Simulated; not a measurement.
Born–Oppenheimer molecular dynamics of CH5InO2 (9 atoms, charge 0, multiplicity 1). It starts at the highest image of a converged band. Of that band: Neighbouring images differ by up to 2.5 eV, so the band resolves the path poorly. A vibrational analysis at the climbing image gives one clearly imaginary mode, 1076i cm⁻¹: a first-order saddle point.

The calculation used RKS B3LYP-D4/def2-SVP.

- ensemble: NVE (velocity Verlet)
- time step: 0.5 fs
- steps asked: 200
- starting velocities drawn for: 300 K
- seed: 11866

First frame:

```xyz
9
Properties=species:S:1:pos:R:3
C -0.104 1.390 -0.703
O 0.307 0.575 0.353
In 0.748 -1.413 1.085
O -0.584 -2.899 0.869
H 0.441 1.182 -1.648
H 0.043 2.462 -0.465
H -1.184 1.254 -0.920
H 1.749 0.025 0.940
H -1.415 -2.574 0.488
```

Task: How far do the bonds stretch over the last three quarters of this one trajectory? (Pairs bonded in most of those frames.)

Result: 
```
  bond  mean (Å)  spread (Å)  shortest  longest
 C1–O2     1.393       0.029      1.33     1.43
 C1–H5     1.112       0.010      1.09     1.13
 C1–H6     1.111       0.013      1.09     1.13
 C1–H7     1.112       0.009      1.10     1.13
O2–In3     2.038       0.141      1.88     2.24
In3–O4     2.012       0.053      1.92     2.09
In3–H8     1.761       0.085      1.61     1.96
 O4–H9     0.972       0.021      0.94     1.01
```

Mean temperature of the second half: 969 K. The conserved energy stayed within 0.15 meV per atom of its start (net change 0.022 meV per atom), so the integration is sound. The kinetic energy rose, since the run started high on the potential surface and went downhill. A run of 0.1 ps of so small a system gives no equilibrium averages. The orbitals stay closed-shell, which can raise the energy where a bond breaks towards radicals; this wasn't checked here.

Run time: 5 min on 2 threads of AMD EPYC 9R14 (Zen 4), on a shared host, peak memory 0.21 GiB.
